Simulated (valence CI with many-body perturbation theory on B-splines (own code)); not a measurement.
The numbers below are computed, except where a source is named.
# Rg CV: magnetic and hyperfine properties of the levels

Method: relativistic CI+MBPT: five valence electrons over a frozen Dirac-Fock core [He], a basis of 9 s, 9 p, 8 d, 6 f, 3 g, 1 h functions for each j, with the one-electron correlation potential Σ1, the two-electron term Σ2, the three-electron term Σ3, Breit, model QED; selected CI, second order for the rest (own B-spline code, finite nucleus).

No measured spectrum was set against this ion. As an estimate, large intervals hold to a few tenths of a per cent, small ones and those within an open d or f shell to about a per cent. Among the levels kept, up to 1800 cm⁻¹ of a level comes from second order outside the variational space, and about a tenth of that is noise between levels of different J, which matters for small intervals. The start configuration was taken from a lighter ion of the sequence.

A/g_I is the dipole constant over the nuclear g factor μ/I (μ in nuclear magnetons, uniformly magnetised nucleus), B/Q the quadrupole constant per barn. Both hold the static response of the core; the bare values leave it out. Large factors of s and p1/2 electrons are usually good to 5 to 10 %; those of open d and f shells near neutrality can be off by tens of per cent, and small factors of p3/2, d and f electrons come from cancelling terms and can be off by a factor of two or in sign, in half-filled shells by more. B is blank for J = 1/2, where it vanishes, and for nearly pure S terms. Energies count from the lowest level.

Levels are named by their leading jj configuration (3d3/2^4 stands for four electrons in 3d with j = 3/2), which in mixed levels can hold well under half, so a name can repeat and another be missing. Letters in brackets count levels of one name in rising energy.

| Level | E (× 10³ cm⁻¹) | g | A/g_I (MHz) | A/g_I bare | B/Q (MHz/b) | B/Q bare |
| --- | --- | --- | --- | --- | --- | --- |
| (2s^2 2p1/2^2 2p3/2) J=3/2 | 0.00 | 1.252 | 3220000 | 3280000 | 7020000 | 7030000 |
| (2s^2 2p1/2 2p3/2^2) J=3/2 | 85327 | 1.394 | -1.60e+07 | -1.59e+07 | 150000 | 151000 |
| (2s^2 2p1/2 2p3/2^2) J=5/2 | 85422 | 1.105 | 2.25e+07 | 2.25e+07 | -6210 | -6230 |
| (2s^2 2p1/2 2p3/2^2) J=1/2 | 86335 | 0.527 | 9.95e+07 | 9.93e+07 |  |  |
| (2s 2p1/2^2 2p3/2^2) J=5/2 | 90342 | 1.376 | 5.07e+07 | 5.03e+07 | 355000 | 355000 |
| (2s 2p1/2^2 2p3/2^2) J=1/2 | 91953 | 1.879 | 2.41e+08 | 2.39e+08 |  |  |
| (2s 2p1/2^2 2p3/2^2) J=3/2 | 91982 | 1.125 | -4.44e+07 | -4.38e+07 | -301000 | -301000 |
| (2s^2 2p1/2^2 3s) J=1/2 | 151130 | 1.950 | 6.92e+07 | 6.87e+07 |  |  |
| (2s^2 2p1/2^2 3p1/2) J=1/2 | 152660 | 0.609 | 3.06e+07 | 3.05e+07 |  |  |
| (2s^2 2p3/2^3) J=3/2 | 172250 | 1.246 | 3270000 | 3330000 | -7230000 | -7240000 |
| (2s 2p1/2 2p3/2^3) J=3/2 [a] | 176350 | 1.555 | 4.90e+07 | 4.86e+07 | -5460000 | -5470000 |
| (2s 2p1/2 2p3/2^3) J=5/2 | 176640 | 1.226 | 7.03e+07 | 6.99e+07 | -7480000 | -7490000 |
| (2s 2p1/2 2p3/2^3) J=3/2 [b] | 177840 | 0.929 | 2020000 | 2360000 | -2790000 | -2790000 |
| (2s 2p1/2 2p3/2^3) J=1/2 | 177870 | 1.291 | -1.09e+08 | -1.08e+08 |  |  |
| (2s^2 2p1/2^2 3p3/2) J=3/2 | 177910 | 1.297 | 1030000 | 1060000 | 2360000 | 2360000 |
| (2s^2 2p1/2^2 3d3/2) J=3/2 | 179060 | 0.762 | 576000 | 577000 | 439000 | 441000 |
| (2p1/2^2 2p3/2^3) J=3/2 | 183430 | 1.249 | 3080000 | 3240000 | -7090000 | -7100000 |
| (2s^2 2p1/2^2 3d5/2) J=5/2 | 184170 | 1.167 | 184000 | 183000 | 401000 | 402000 |
| (2s^2 2p1/2^2 4s) J=1/2 | 230160 | 1.974 | 2.78e+07 | 2.76e+07 |  |  |
| (2s^2 2p1/2^2 4p1/2) J=1/2 | 230750 | 0.635 | 1.25e+07 | 1.25e+07 |  |  |
| (2s^2 2p1/2 2p3/2 3s) J=3/2 [a] | 236900 | 1.612 | 5070000 | 5000000 | 4690000 | 4700000 |
| (2s^2 2p1/2 2p3/2 3s) J=5/2 | 236980 | 1.246 | 3.58e+07 | 3.58e+07 | 7030000 | 7040000 |
| (2s^2 2p1/2 2p3/2 3s) J=1/2 | 237040 | 1.255 | -5.10e+07 | -5.07e+07 |  |  |
| (2s^2 2p1/2 2p3/2 3s) J=3/2 [b] | 237110 | 0.884 | 2.32e+07 | 2.33e+07 | 3890000 | 3890000 |
| (2s^2 2p1/2 2p3/2 3p1/2) J=1/2 | 238340 | 1.699 | -3.81e+07 | -3.79e+07 |  |  |
| (2s^2 2p1/2 2p3/2 3p1/2) J=3/2 [a] | 238360 | 1.070 | 1.80e+07 | 1.80e+07 | 1380000 | 1380000 |
| (2s^2 2p1/2 2p3/2 3p1/2) J=5/2 | 238390 | 0.979 | 2.81e+07 | 2.81e+07 | 6990000 | 7000000 |
| (2s^2 2p1/2 2p3/2 3p1/2) J=3/2 [b] | 239320 | 1.249 | 5260000 | 5320000 | 7040000 | 7050000 |
| (2s^2 2p1/2^2 4p3/2) J=3/2 | 241110 | 1.315 | 4720000 | 4690000 | 1240000 | 1240000 |
| (2s 2p1/2^2 2p3/2 3s) J=5/2 | 241390 | 1.518 | 6.41e+07 | 6.36e+07 | 7090000 | 7100000 |
| (2s^2 2p1/2^2 4d3/2) J=3/2 | 241580 | 0.779 | 242000 | 242000 | 210000 | 211000 |
| (2s 2p1/2^2 2p3/2 3s) J=3/2 [a] | 241920 | 1.347 | 6.75e+07 | 6.69e+07 | 3380000 | 3380000 |
| (2s 2p1/2^2 2p3/2 3s) J=1/2 | 242850 | 0.803 | -9.83e+07 | -9.72e+07 |  |  |
| (2s 2p1/2^2 2p3/2 3p1/2) J=5/2 | 242990 | 1.251 | 5.63e+07 | 5.59e+07 | 7020000 | 7030000 |
| (2s 2p1/2^2 2p3/2 3p1/2) J=3/2 [a] | 243060 | 1.573 | 7.04e+07 | 6.98e+07 | 4830000 | 4840000 |
| (2s 2p1/2^2 2p3/2 3s) J=3/2 [b] | 243060 | 1.329 | -2.50e+07 | -2.46e+07 | 5220000 | 5220000 |
| (2s^2 2p1/2^2 4d5/2) J=5/2 | 243770 | 1.181 | 115000 | 114000 | 185000 | 186000 |
| (2s^2 2p1/2^2 4f5/2) J=5/2 | 243940 | 0.837 | 62100 | 62200 | 56500 | 56800 |
| (2s 2p1/2^2 2p3/2 3p1/2) J=1/2 | 244340 | 1.247 | -8.54e+07 | -8.44e+07 |  |  |
| (2s 2p1/2^2 2p3/2 3p1/2) J=3/2 [b] | 244340 | 0.927 | -2.86e+07 | -2.82e+07 | 3840000 | 3840000 |

Cost: the run behind this took 2.4 min of wall time on one thread of Arm Neoverse V2. The host was shared, so the time is rough.
